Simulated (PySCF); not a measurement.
GaH, SMILES [GaH] (connectivity only; charge and spin as stated), neutral, multiplicity 1. Heavy atoms are numbered as in [GaH:1]. Hydrogens are named by the atom that carries them.

The structure is a stationary point at PBE0-D3(BJ)/def2-TZVPD.

The numbers are results of PBE/def2-TZVPD (PySCF), not measurements.

Mulliken values depend strongly on the basis, most of all with diffuse functions as here. Atomic charges (e), one atom of each kind:

```
atom       Mulliken  meta-Löwdin    IAO
---------  --------  -----------  -----
Ga1 (GaH)      0.15         0.13   0.17
H on Ga1      -0.15        -0.13  -0.17
```
